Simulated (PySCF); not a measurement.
# How good is the calculation?

Atoms are numbered as in `[NH2:1][c:2]1[cH:3][cH:4][cH:5][n:6][cH:7]1`; H(Xn) means a hydrogen on atom n.

Published estimates (parent shift plus substituent increments) and measurements: δ ¹³C C2 145.1; C5 139.0; C7 137.9; C4 124.5; C3 121.5; δ ¹H H(C7) 8.08; H(C5) 7.99; H(C4) 7.05; H(C3) 6.97 ppm (estimated from measurements, as parent shift plus tabulated substituent increment; solution, not stated per compound (mostly CDCl3 or CCl4); Pretsch, Buehlmann, Badertscher, Structure Determination of Organic Compounds, 4th ed. (2009)).

Theory: PBE0/pcSseg-1 with gauge-including orbitals, structure optimised with GFN2-xTB, in PySCF (equivalent nuclei averaged, no relativistic terms, one conformer, gas phase).

Q: Set the calculated values beside the experiment.

A: 
Reference values: estimated from measurements, as parent shift plus tabulated substituent increment (solution, not stated per compound (mostly CDCl3 or CCl4); Pretsch, Buehlmann, Badertscher, Structure Determination of Organic Compounds, 4th ed. (2009)).
| atoms | quantity | reference | computed | computed, scaled |
| --- | --- | --- | --- | --- |
| C2 | δ ¹³C | 145.1 | 147.0 | 141.6 |
| C5 | δ ¹³C | 139.0 | 144.1 | 138.7 |
| C7 | δ ¹³C | 137.9 | 139.6 | 134.4 |
| C4 | δ ¹³C | 124.5 | 128.5 | 123.5 |
| C3 | δ ¹³C | 121.5 | 122.8 | 117.9 |
| H(C7) | δ ¹H | 8.08 | 8.29 | 7.92 |
| H(C5) | δ ¹H | 7.99 | 8.24 | 7.88 |
| H(C4) | δ ¹H | 7.05 | 7.18 | 6.87 |
| H(C3) | δ ¹H | 6.97 | 6.94 | 6.65 |

Computed shifts are σ(ref) − σ with the named reference compound (TMS for H and C) calculated as an isolated molecule at the same level. The measured values may be among those fitted. Empirical linear scaling, fitted to shifts measured mostly in CDCl3 for H and C (δ vs TMS): ¹³C (scatter 2.1 ppm rms, 2.3 ppm with the 2 outliers that the fit left out); ¹H (scatter 0.16 ppm rms, 0.17 ppm with the 2 outliers that the fit left out). Occasional misses reach two or three times the rms, and more in compound classes unlike the fitted ones. H not on carbon is unscaled (vs computed TMS).

Q: How far are the unscaled ¹³C shifts from the references?

A: Mean signed difference +2.80 ppm, mean absolute 2.80 ppm over 5 comparisons; the largest is +5.1 ppm at C5 (aromatic CH next to a ring nitrogen).

Q: How far are the unscaled ¹H shifts from the references?

A: Mean signed difference +0.14 ppm, mean absolute 0.15 ppm over 4 comparisons; the largest is +0.25 ppm at H(C5) (hydrogen on an aromatic CH next to a ring nitrogen).

The PBE0/pcSseg-1 NMR shielding run behind this (13 atoms in its input) took 15 s of wall time on one thread (processor not recorded).
